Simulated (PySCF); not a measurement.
A PySCF script (with the pyscf-properties extension) for the NMR shieldings of SMILES [CH3][Ge@H]([Cl])[GeH2][CH2]Cl, C₂H₈Cl₂Ge₂, on a GFN2-xTB geometry:

```python
import basis_set_exchange as bse
import numpy as np
from pyscf import gto, dft
from pyscf.prop import nmr

atoms = """
C    -2.077677    0.913027    0.704285
Ge   -1.157763   -0.629339   -0.136208
Cl   -2.199034   -2.373144    0.446326
Ge    1.199813   -0.802000    0.419132
C     2.201535    0.204060   -0.967071
Cl    1.387067    1.783768   -1.008844
H    -3.129235    0.919686    0.429926
H    -1.626595    1.847131    0.384000
H    -2.005550    0.845980    1.787301
H    -1.322108   -0.560284   -1.658828
H     1.800650   -2.189228    0.548705
H     1.548932   -0.117231    1.720315
H     3.246627    0.378516   -0.726054
H     2.132660   -0.221416   -1.965153
"""
names = dict.fromkeys(["C", "Ge", "Cl", "H"], "pcSseg-1")
basis = {el: gto.basis.parse(bse.get_basis(n, elements=[el], fmt="nwchem")) for el, n in names.items()}
mol = gto.M(atom=atoms, basis=basis, charge=0, verbose=0)
mf = dft.RKS(mol, xc="PBE0")
mf.grids.level = 2
mf.grids.alignment = dft.numint.BLKSIZE   # the property module wants whole blocks of grid points
mf.conv_tol = 1e-9
mf.kernel()

calc = nmr.RKS(mf)   # GIAO
C = mf.mo_coeff
Co = C[:, mf.mo_occ > 0]
resp = mf.gen_response(singlet=True, hermi=2)
def vind(x):   # induced exchange potential for any number of trial vectors
    d = np.einsum("pi,xij,qj->xpq", C, 2 * x.reshape(-1, C.shape[1], Co.shape[1]), Co, optimize=True)
    return np.einsum("xpq,pi,qj->xij", resp(d - d.transpose(0, 2, 1)), C, Co, optimize=True).ravel()
mo1, _ = nmr.rhf.solve_mo1(calc, with_cphf=vind)
sigma = calc.kernel(mo1)
for i, s in enumerate(sigma):   # ppm
    print("%2d %-2s %9.2f" % (i, mol.atom_pure_symbol(i), np.trace(s) / 3))
```

Question: What does it print?

Answer: 
```
 0 C     176.99
 1 Ge   1327.34
 2 Cl   1018.18
 3 Ge   1525.11
 4 C     155.48
 5 Cl    899.12
 6 H      30.58
 7 H      30.97
 8 H      30.57
 9 H      25.85
10 H      27.28
11 H      27.55
12 H      28.44
13 H      28.47
```

These numbers come from an equivalent density-fitted implementation of the same equations, which agrees with the script to about 0.01 ppm for H and up to a few tenths of a ppm for heavy atoms, so last digits may differ.

Relativistic effects, spin–orbit coupling among them, are left out; they matter for Ge and for the light atoms bonded to it.

Size and cost of the density-fitted run: 204 basis functions, 70 s wall time on 1 thread of an Arm Neoverse N1, shared host; peak memory 0.95 GiB.
